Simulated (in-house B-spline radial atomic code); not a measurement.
How numerical settings move a run on the nobelium ion No⁺, [Rn] 5f14 7s1. Computed with a B-spline radial code for spherical atoms: Dirac-Kohn-Sham PBE0, spherical fractional occupations, Fermi nucleus of rms radius 5.89892 fm.

Command:
```bash
python run_scf.py task.json out
```
Settings of the sound reference run:
```
Z                102
electrons        101
configuration    [Rn] 5f14 7s1
hamiltonian      dirac
method           pbe0
spin_polarised   False
nucleus          fermi
rms_radius       5.898924
mass_number      259
atomic_mass      259.101
speed_of_light   137.036
knot_spacing     0.22
spline_order     8
gauss_points     12
box_radius       35.29
max_iterations   70
damping          0.5
damped_steps     3
diis_vectors     10
tolerance        1e-08
start            Thomas-Fermi
```

Run time, properties included: 3.1 s on 1 thread of Arm Neoverse N1 (shared host).

It converges in 11 iterations to -36756.340519 hartree, with 7s1/2 at -9.60564 eV. The other runs change the listed settings, some to values that make no sense; their results aren't properties of the atom or ion. Radii are in bohr (the nuclear one in fm), a minus after a letter asks for a j subshell, and «unchanged» means within 1e-8 hartree. The run stops when the residual is below 10 × tolerance × max(1, Z/10), or a noise floor if that is larger, and the energy moves by less than 1e-8 × √|E| hartree; so very loose and very tight tolerances often act alike.

| changed settings | outcome |
| --- | --- |
| spline_order = 10 | converged in 11 iterations, energy -5.10e-07 hartree from the reference, 7s1/2 level -2.2e-06 eV |
| damping = 0.95 | converged in 12 iterations, energy unchanged, 7s1/2 level -1.1e-06 eV |
| box_radius = 70.58, max_iterations = 3, damping = 0.8, tolerance = 0.01 | not converged after 3 iterations, last residual 1.8e-01, last energy +7.78e-01 hartree from the reference |
| damping = 0 | converged in 13 iterations, energy unchanged, 7s1/2 level -5.8e-06 eV |
| gauss_points = 3 | converged in 11 iterations, energy +6.68e-02 hartree from the reference, 7s1/2 level -5.4e-05 eV |
| electrons = 102, configuration = [Rn] 5f14 7s1 8p-1, max_iterations = 75 | converged in 13 iterations to -36756.3978 hartree, a different physical problem (warning: 8p1/2 reaches the box edge) |
| spline_order = 6 | converged in 11 iterations, energy +5.91e-05 hartree from the reference, 7s1/2 level +3.1e-06 eV |
| spline_order = 5 | converged in 11 iterations, energy +1.39e-03 hartree from the reference, 7s1/2 level +3.5e-05 eV |
| gauss_points = 6 | converged in 11 iterations, energy +3.63e-07 hartree from the reference |
| method = hf, speed_of_light = 112.2325 | converged in 11 iterations to -40393.9351 hartree, a different physical problem |
| electrons = 103, configuration = [Rn] 5f14 7s3, max_iterations = 60 | stopped with error: shell 7s holds at most 2 electrons |
| damping = 0.2 | converged in 14 iterations, energy unchanged, 7s1/2 level -1.2e-06 eV |
| gauss_points = 16 | converged in 11 iterations, energy unchanged |
| knot_spacing = 0.1, max_iterations = 2, diis_vectors = 1, start = bare nucleus | not converged after 2 iterations, last residual 6.2e+00, last energy +4.61e+03 hartree from the reference |
| spline_order = 7 | converged in 11 iterations, energy -8.65e-06 hartree from the reference, 7s1/2 level -2.4e-06 eV |

Task: What happens with damping = 0.8?

Result: Converged in 12 iterations, energy unchanged, 7s1/2 level -8.2e-07 eV.

Task: What happens with spline_order = 3?

Result: Converged in 11 iterations, energy +1.64e+00 hartree from the reference, 7s1/2 level +2.0e-02 eV.

Task: What happens with spline_order = 4?

Result: Converged in 11 iterations, energy +3.78e-02 hartree from the reference, 7s1/2 level +6.7e-04 eV.

Task: What happens with spline_order = 7, gauss_points = 8, max_iterations = 100, damped_steps = 1, tolerance = 1e-05?

Result: Converged in 10 iterations, energy -8.65e-06 hartree from the reference, 7s1/2 level +1.1e-05 eV.
